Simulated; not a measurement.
La III, 55 electrons, occupied as [Xe] 5d1.

Method: scalar-relativistic Kohn-Sham, r2SCAN, spin-polarised, spherical densities, finite nucleus; open shells are filled with parallel spins first (spin-orbit coupling, left out, can overturn this in heavy ions); meta-GGA in the generalised Kohn-Sham scheme; Fermi nuclear charge, rms radius 4.855 fm; computed with a radial shooting solver on a logarithmic mesh with Libxc functionals.

Energy parts (hartree):
| part | energy |
|---|---|
| total | -8493.3608 |
| kinetic | 8983.8119 |
| electron-nucleus | -20527.0085 |
| Hartree | 3253.2250 |
| exchange-correlation | -203.3892 |

Orbitals (lengths in bohr, moments of r in powers of bohr):
orbital  occ.  eigenvalue (hartree)   <1/r>
1s up       1             -1426.845   62.01
1s down     1             -1426.845   62.01
2s up       1             -228.2286   14.29
2s down     1             -228.2266   14.29
2p up       3             -204.4830   13.55
2p down     3             -204.4817   13.55
3s up       1             -49.44769   5.187
3s down     1             -49.44737   5.187
3p up       3             -41.82070   4.909
3p down     3             -41.82021   4.909
3d up       5             -30.87398   4.646
3d down     5             -30.87274   4.646
4s up       1             -10.46385   2.145
4s down     1             -10.46151   2.145
4p up       3              -7.96862   1.980
4p down     3              -7.96658   1.980
4d up       5              -4.34618   1.722
4d down     5              -4.34413   1.722
5s up       1              -1.93435  0.8405
5s down     1              -1.92053  0.8457
5p up       3              -1.31395  0.7232
5p down     3              -1.29164  0.7309
5d up       1              -0.54162  0.5016
5d down     0              -0.49347  0.5177

The highest occupied level is 5d up at -14.738 eV. Spin moment in Bohr magnetons: 1. The spin density at the nucleus is -2.246 e/bohr^3 (1s 0.019, 2s -0.196, 3s 0.022, 4s 0.314, 5s -2.405). The electron density at the nucleus is 3.646e+05 e/bohr^3 (large components only).

Cost: the run behind this took 0.25 s on one thread (processor not recorded).
